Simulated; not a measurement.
A set of 12 reactions (ligand exchange), with CCSD(T)/CBS values in kJ/mol:

```json
{"reaction": "`[CH3][Ge][F]` + HCl → `[CH3][Ge][Cl]` + H–F", "ΔE": "-18.2"}
{"reaction": "`F[SiH2]C[SiH3]` + `CO[SiH2]N` → `CO[SiH2]N[SiH2]F` + `C[SiH3]`", "ΔE": "-67.3"}
{"reaction": "`F[SiH2]C[SiH3]` + `O[SiH2]F` → `F[SiH2]O[SiH3]` + `C[SiH2]F`", "ΔE": "-100.9"}
{"reaction": "`C[SiH](O)[O][GeH2][OH]` + `C=C[SiH](O)O` → `C=C[Si@@H](O)O[Si@@H](C)O` + `[OH][GeH2][OH]`", "ΔE": "4.9"}
{"reaction": "`[CH3][In]([OH])[Br]` + NH₃ → `[CH3][In]([NH2])[OH]` + HBr", "ΔE": "137.8"}
{"reaction": "`[SiH3]C1CB1Cl` + `CC(C)S` → `CC(C)S[SiH3]` + `ClB1CC1`", "ΔE": "-38.2"}
{"reaction": "`Cl[SiH2][S][GeH2][Cl]` + `O[SiH](O)F` → `O[SiH](F)O[SiH2]Cl` + `[SH][GeH2][Cl]`", "ΔE": "-52.1"}
{"reaction": "`N#COC(F)[SiH3]` + `BO` → `BO[SiH3]` + `N#COCF`", "ΔE": "-109.4"}
{"reaction": "`C[NH][Ga]([F])[F]` + CH₃OH → `C[O][Ga]([F])[F]` + CH₃NH₂", "ΔE": "0.1"}
{"reaction": "`C[SiH2]N[SiH3]` + `C=N` → `C=N[SiH2]N[SiH3]` + CH₄", "ΔE": "-51.2"}
{"reaction": "`[GaH2][CH]1C[CH2][GeH2]1` + `F[SiH2]N[SiH3]` → `F[SiH2][N]([SiH3])[GaH2]` + `C1[CH2][GeH2][CH2]1`", "ΔE": "-61.1"}
{"reaction": "`N[SiH](S)CCl` + HCl → `N[SiH](S)Cl` + `CCl`", "ΔE": "-105.8"}
```

Computed with an electronic-structure code on PBE0-D4/def2-TZVP structures; ΔE is electronic, products minus reactants. CCSD(T)/CBS is the MP2 limit (def2-TZVPP, def2-QZVPP) plus CCSD(T) − MP2 in def2-TZVPP, frozen cores. This one scheme is used for every species. DFT in def2-TZVPP. B3LYP here is the variant with VWN-RPA as its local correlation; programs differ in this. Elements past krypton have def2 core potentials. For Br, Ga, Ge, In outer-core shells are correlated without core-valence functions, which leaves a few kJ/mol of doubt a bond. Scalar relativity is left out up to krypton. Each species was taken in one conformer, which may not be the lowest.

Problem. Give the mean, mean absolute and largest difference (level minus CCSD(T)/CBS, kJ/mol) for: PBE-D4, r2SCAN-D4, B3LYP-D4, ωB97X-V, ωB97M-V, B2PLYP, PBE, PBE0, HF/def2-TZVPP, MP2/def2-TZVPP, CCSD(T)/def2-TZVPP, HF/def2-QZVPP, HF/CBS(def2), CCSD/CBS(def2). (Best estimate.)

Solution. The calculation gave: 
| level | mean | mean absolute | largest |
| --- | --- | --- | --- |
| PBE-D4 | 4.7 | 5.8 | 17.0 |
| r2SCAN-D4 | 0.3 | 3.1 | 7.3 |
| B3LYP-D4 | -1.2 | 2.9 | -4.8 |
| ωB97X-V | 0.6 | 2.6 | 10.8 |
| ωB97M-V | 1.0 | 2.0 | 7.1 |
| B2PLYP | -2.3 | 4.0 | 7.6 |
| PBE | 4.1 | 5.6 | 15.5 |
| PBE0 | 2.3 | 4.0 | 7.7 |
| HF/def2-TZVPP | -8.4 | 13.4 | -26.7 |
| MP2/def2-TZVPP | -1.3 | 2.0 | -5.1 |
| CCSD(T)/def2-TZVPP | -0.4 | 2.5 | -4.7 |
| HF/def2-QZVPP | -9.3 | 14.4 | -29.5 |
| HF/CBS(def2) | -9.4 | 14.5 | -29.9 |
| CCSD/CBS(def2) | -1.0 | 1.7 | -4.5 |

The largest T1 diagnostic in the set is 0.015, for `[CH3][In]([NH2])[OH]` (customary mark 0.02).

CCSD(T)/CBS is a level of theory with its own doubt, and the functionals carry their triple-zeta basis error, so these figures describe this set and don't rank the functionals.

Wall-clock times of runs on species here (2 to 18 atoms): PBE-D4/def2-TZVPP single point (46 runs), 0.2 to 14 s each on 2 to 4 threads, plus one NVIDIA H100 GPU for 7 of the runs; B3LYP-D4/def2-TZVPP single point (46 runs), 0.25 to 23 s each on 2 to 4 threads, plus one NVIDIA H100 GPU for 7 of the runs; wB97X-V/def2-TZVPP single point (46 runs), 0.4 to 17 s each on 2 to 4 threads, plus one NVIDIA H100 GPU for 7 of the runs; CCSD(T)/def2-TZVPP single point (46 runs), 0.25 s to 4 min each on 2 to 4 threads, plus one NVIDIA H100 GPU for 13 of the runs; MP2/def2-QZVPP single point (32 runs), 4 to 46 s each on 2 to 4 threads, plus one NVIDIA H100 GPU for 8 of the runs; PBE0-D4/def2-TZVP vibrational analysis (33 runs), 1.2 s to 5.2 min each on 2 to 4 threads, plus one NVIDIA H100 GPU for 3 of the runs. They ran on various AMD EPYC, Arm Neoverse and Intel Xeon processors (where recorded). Some hosts and some GPUs were shared, so the times are rough. The program was a development build.
